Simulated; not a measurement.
Question: The mean radii <r> (bohr) of the occupied orbitals of an atom or ion are listed with their occupations. Method: Dirac Kohn-Sham, BLYP, spin-unpolarised, spherical densities, finite nucleus; Fermi nuclear charge, rms radius of each element as measured or else 0.836 A^(1/3) + 0.57 fm; computed with a radial shooting solver on a logarithmic mesh with Libxc functionals.

orbital  occ.      <r>
1s1/2       2  0.01366
2s1/2       2  0.05655
2p1/2       2  0.04576
2p3/2       4  0.05599
3s1/2       2   0.1472
3p1/2       2   0.1382
3p3/2       4   0.1566
3d3/2       4   0.1351
3d5/2       6   0.1405
4s1/2       2   0.3201
4p1/2       2   0.3183
4p3/2       4   0.3549
4d3/2       4   0.3516
4d5/2       6   0.3626
4f5/2       6   0.3520
4f7/2       8   0.3574
5s1/2       2   0.6676
5p1/2       2   0.6942
5p3/2       4   0.7729
5d3/2       4   0.8651
5d5/2       6   0.8927
6s1/2       2    1.446
6p1/2       2    1.594
6p3/2       4    1.791
5f5/2       2    1.321

Name the element and its charge. Open shells, if any, fill j = l - 1/2 first.

Answer: Z = 92, uranium, charge +4: U4+ in [Rn] 5f2. The 1s radius gives Z: for a bare nucleus <r> = (2 gamma + 1)/(2Z) with gamma = sqrt(1 - (Z/c)^2), 0.01349 bohr for Z = 92, and screening makes it slightly larger (0.01366 here). The occupations add up to 88, and the charge is Z minus that.

The calculation behind this needed 0.19 s (wall time) on one thread (processor not recorded).
